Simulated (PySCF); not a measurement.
CH10OSi3.
SMILES: `[SiH3]C[SiH2]O[SiH3]`

Theory: TDDFT PBE0/def2-SVPD, vertical, gas phase, core orbitals frozen in the response in PySCF. Geometry: PBE0-D3(BJ)/def2-SVP, one conformer, isolated molecule. Torsions of this conformer, `[SiH3:1][CH2:2][SiH2:3][O:4][SiH3:5]`: Si1–C2–Si3–O4 176°, C2–Si3–O4–Si5 174°.

```tsv
state	E (eV)	ν̃ (cm⁻¹)	f	main configurations (H = HOMO, L = LUMO)
S1	7.01	56530	0.0007	H→L (69%), H-1→L (28%)
S2	7.14	57600	0.0083	H-1→L (67%), H→L (27%)
S3	7.77	62690	0.032	H→L+1 (68%), H-1→L+1 (22%)
S4	7.82	63060	0.0094	H-1→L+1 (66%), H→L+1 (22%)
S5	7.88	63580	0.036	H-2→L (59%), H-1→L+3 (8%)
S6	7.98	64370	0.0027	H-5→L (42%), H→L+3 (19%), H-3→L (15%)
```

The lowest singlet lies at 7.01 eV (177 nm, vacuum ultraviolet) and is very weak; its leading configuration is HOMO→LUMO (69%). The strongest level in the table is S5 at 7.88 eV (157 nm, f = 0.036). Löwdin shares by element: HOMO oxygen 30%, silicon 25% or more, hydrogen 13% or more (atoms not listed hold the other 32%); LUMO silicon 41% or more, oxygen 11%, hydrogen 7% or more (atoms not listed hold the other 41%). The oscillator strengths of these states sum to 0.089; summed over the whole spectrum of an exact calculation they would give the number of electrons, 66 (Thomas–Reiche–Kuhn). The listed states span 0.97 eV, and the widest gap between neighbours is 0.63 eV (S2 to S3). Orbital energies (eV): HOMO-3 -9.47, HOMO-2 -9.28, HOMO-1 -8.59, HOMO -8.55, LUMO -0.17, LUMO+1 0.29, LUMO+2 0.71. The window holds the lowest 6 singlets.

The TDDFT PBE0/def2-SVPD run behind this (15 atoms in its input) took 27 s (wall time) on one thread of Arm Neoverse V2, with a peak memory of 0.84 GiB. The host was shared with other jobs, which can slow a run.
